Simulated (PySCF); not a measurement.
Intended: F₃Sn, charge +1, singlet, at a GFN2-xTB geometry (such geometries of metal compounds can be far from the true shape) (core potentials on Sn), M06L/def2-SVP (PySCF).

Here is a job for PySCF.
```python
from pyscf import gto, scf, dft

mol = gto.Mole()
mol.atom = '''
    Sn    0.000000   -0.000000    0.000000
    F    -1.725569   -1.090080    0.066814
    F    -0.010204    1.880154   -0.797021
    F     1.735773   -0.790074    0.730207
'''
mol.basis = 'def2-svp'
mol.ecp = {'Sn': 'def2-svp'}
mol.charge = 1
mol.spin = 1
mol.verbose = 4
mol.build()

mf = dft.RKS(mol)
mf.xc = 'm06l'
mf.kernel()
```

Output, abridged:

```
Traceback (most recent call last):
  File "input.py", line 15, in <module>
  File "site-packages/pyscf/gto/mole.py", line 2604, in build
  File "site-packages/pyscf/gto/mole.py", line 2392, in nelec
RuntimeError: Electron number 48 and spin 1 are not consistent
Note mol.spin = 2S = Nalpha - Nbeta, not 2S+1
```

Problem. Find the mistake and give the fix.

Solution. spin was given the multiplicity 2S+1, but PySCF reads 2S. The program stops before any SCF cycle: `RuntimeError: Electron number 48 and spin 1 are not consistent`. Mend: spin=0.
```diff
 mol.charge = 1
-mol.spin = 1
+mol.spin = 0
 mol.build()
```
The mended run converges to -513.36938 Eh.
